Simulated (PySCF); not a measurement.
Finite-field polarisability of F⁻ (fluorine, charge -1)

[Ne], closed-shell 1S. All numbers are calculated (PySCF 2.14, no relativity, point nucleus, in aug-cc-pVTZ (5s4p3d2f, 46 functions)). Frozen: 1s2. Energy changes in a uniform field (μhartree):

```
axis  F (au)        HF       MP2      CCSD   CCSD(T)
   x  0.0053   -99.619  -124.869  -118.067  -123.261
   x  0.0106  -398.758  -499.905  -472.671  -493.485
```

Q: Derive α along x at CCSD(T) from the two fields.

A: With ΔE = −αF²/2 − γF⁴/24, α = −(16 ΔE(F) − ΔE(2F))/(6F²) = 8.774 bohr³.

Q: And the mean polarisability at each level?

A: HF 7.091, MP2 8.888, CCSD 8.404, CCSD(T) 8.774 bohr³.

The polarisability of an anion needs two sets of diffuse s and p functions; this basis lacks them, so these values show the method and not the converged property.
